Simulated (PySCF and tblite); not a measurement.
Results of a calculation; reference values are marked as such.
5 regioisomers of C5H5BrO2Si:

| isomer | SMILES |
| --- | --- |
| A | [O:1]=[c:2]1[o:3][cH:4][c:5]([Br:6])[cH:7][c:8]1[SiH3:9] |
| B | [O:1]=[c:2]1[cH:3][cH:4][c:5]([SiH3:6])[c:7]([Br:8])[o:9]1 |
| C | [O:1]=[c:2]1[o:3][cH:4][cH:5][c:6]([SiH3:7])[c:8]1[Br:9] |
| D | [O:1]=[c:2]1[cH:3][c:4]([SiH3:5])[cH:6][c:7]([Br:8])[o:9]1 |
| E | [O:1]=[c:2]1[o:3][c:4]([Br:5])[cH:6][cH:7][c:8]1[SiH3:9] |

Protocol: conformer search, at most 2 conformers an isomer, GFN2-xTB geometries, energies PBE0/pcSseg-1 (D3(BJ) added where defined), weights at 298.15 K with GFN2-xTB thermal terms. Programs: PySCF with density fitting and tblite.

Equilibrium rotational constants and dipole components of each isomer's leading conformer, in random order:

```csv
set,A (MHz),B (MHz),C (MHz),abs μa,abs μb,abs μc (D)
P,1198,974,541,1.45,4.70,0.00
Q,2169,470,388,2.56,1.52,0.00
R,1399,559,401,1.59,4.30,0.00
S,1324,783,495,2.26,3.73,0.00
T,3173,432,382,0.80,4.06,0.00
```

Problem. Match sets and isomers.

Solution. P is C (Cs), Q is A (Cs), R is D (Cs), S is B (Cs), T is E (Cs).

The whole study took 3.9 min on 1 thread of AMD EPYC 7B13, shared host (rough), peak memory 1.1 GiB, launched as `OMP_NUM_THREADS=1 python ens_run.py task.json out`.
